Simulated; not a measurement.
Species: H3Ga, SMILES `[GaH3]` (charge 0, multiplicity 1).

Give a relaxed geometry from B3LYP-D3(BJ)/def2-TZVP.

The relaxation ends at a trigonal planar structure (the atoms follow the SMILES, hydrogens last).
Bond lengths (Å): Ga1–H2 1.569, Ga1–H3 1.569, Ga1–H4 1.569. Angles (°): H2–Ga1–H3 120.0, H2–Ga1–H4 120.0, H3–Ga1–H4 120.0.
